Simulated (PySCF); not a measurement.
B(SeMe2)F3, C₂H₆BF₃Se.
SMILES: `C[Se](C)->B(F)(F)F`

The closed-shell ground state was solved at several levels (PySCF, density fitting, gas phase). Geometry: PBE0-D3(BJ)/def2-SVP; no solvent, vibrations or thermal averaging. Relativistic effects, spin–orbit coupling among them, are left out although an element past zinc is present.

```json
{"level": "B3LYP/pcJ-1 (pcSseg-1 on Se)", "basis functions": "263", "total energy (Eh)": "-2805.7501", "HOMO (eV)": "-7.55", "LUMO (eV)": "-0.37", "gap (eV)": "7.18", "dipole (D)": "4.66"}
{"level": "PBE0/pcSseg-1", "basis functions": "173", "total energy (Eh)": "-2804.9569", "HOMO (eV)": "-7.81", "LUMO (eV)": "-0.16", "gap (eV)": "7.65", "dipole (D)": "4.72"}
{"level": "CAM-B3LYP/def2-SVPD", "basis functions": "218", "total energy (Eh)": "-2805.3626", "HOMO (eV)": "-9.09", "LUMO (eV)": "0.47", "gap (eV)": "9.56", "dipole (D)": "4.75"}
```

Question: What might B3LYP/pcSseg-1 (173 basis functions) give for the same quantities?

Answer: Total energy -2805.7097 Eh, HOMO -7.56 eV, LUMO -0.39 eV, gap 7.17 eV, dipole 4.67 D.

Question: How far do the dipole and the HOMO energy spread over the levels?

Answer: The dipole runs from 4.66 to 4.75 D (mean 4.70 D) and the HOMO from -9.09 to -7.55 eV.

Cost: 4 timed runs behind this (inputs of 13 atoms) needed 20 to 99 s of wall time each, on one thread of Arm Neoverse V1. Of these: B3LYP/pcSseg-1 NMR shielding, 20 s; PBE0/pcSseg-1 NMR shielding, 28 s; TDDFT CAM-B3LYP/def2-SVPD, 59 s. The times give a sense of scale, and aren't a controlled comparison. The hosts were shared with other jobs, which can slow a run.
